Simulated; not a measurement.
Reactions of `[CH3][GeH2][SeH]`.

Computed with an electronic-structure code on PBE0-D4/def2-TZVP structures; ΔE is electronic, products minus reactants. CBS: MP2 limit from def2 TZ/QZ plus the TZ coupled-cluster correction, frozen cores. This one scheme is used for every species. Functionals use def2-TZVPP. No spin–orbit coupling; open shells (•) take unrestricted orbitals. def2 core potentials past Kr. For Ge, I, In, Se outer-core shells are correlated without core-valence functions, which leaves a few kJ/mol of doubt a bond. Scalar relativity is left out up to krypton. One conformer a species, not always the lowest.

```
                                                                      reaction  r2SCAN-D4 (kcal/mol)  MP2/CBS(def2) (kcal/mol)  CCSD(T)/CBS(def2) (kcal/mol)
                                `[CH3][GeH2][SeH]` + H₂ → `[CH3][GeH3]` + H₂Se                  10.8                      13.0                          10.5
         `[CH3][GeH2][SeH]` + `C=CC=[Se]` → `C=CC(=[Se])[SeH]` + `[CH3][GeH3]`                  16.8                      17.2                          19.1
   `[CH3][GeH2][SeH]` + `C1[SiH2][SiH2]1` → `CC1[SiH2][SiH2]1` + `[GeH3][SeH]`                  11.2                      12.0                          11.4
`[CH3][GeH2][SeH]` + `[CH3][InH][Cl]` → `[CH3][In]([Cl])[SeH]` + `[CH3][GeH3]`                 -12.9                     -14.5                         -13.9
                                `[CH3][GeH2][SeH]` → `[CH3][GeH2]`• + `[SeH]`•                  74.8                      82.8                          79.2
                                      `[CH3][GeH2][SeH]` → `[CH3][GeH]` + H₂Se                  57.2                      58.6                          54.2
                        `[CH3][GeH2][SeH]` → `[CH2]` (triplet) + `[GeH3][SeH]`                 107.1                     117.1                         113.1
                             `[CH3][GeH2][SeH]` + HI → `[CH3][GeH2][I]` + H₂Se                  -6.9                      -8.1                          -7.3
         `[CH3][GeH2][SeH]` + `[SiH3]BCl` → `[SiH3]B(Cl)[SeH]` + `[CH3][GeH3]`                  -6.8                      -6.8                          -6.1
                          `[CH3][GeH2][SeH]` + CH₃OH → `C[O][GeH2][SeH]` + CH₄                 -12.8                     -11.6                         -11.3
```

Largest T1 diagnostic: 0.018, for `C=CC=[Se]`.

Wall-clock times of runs on species here (2 to 12 atoms): PBE0-D4/def2-TZVPP single point (22 runs), 0.05 to 7 s each on 2 to 4 threads; r2SCAN-D4/def2-TZVPP single point (22 runs), 0.2 to 9 s each on 2 to 4 threads; PBE0-D4/def2-TZVP relaxation (22 runs), 0.15 to 66 s each on 2 to 4 threads, plus one NVIDIA H100 GPU for one of the runs; CCSD(T)/def2-TZVPP single point (22 runs), 0.1 s to 4.1 min each on 2 to 4 threads, plus one NVIDIA H100 GPU for 2 of the runs; PBE0-D4/def2-TZVP vibrational analysis (19 runs), 0.15 s to 3.8 min each on 2 to 4 threads. They ran on various AMD EPYC, Arm Neoverse and Intel Xeon processors (where recorded). Some hosts and some GPUs were shared with other jobs. The program was a development build.
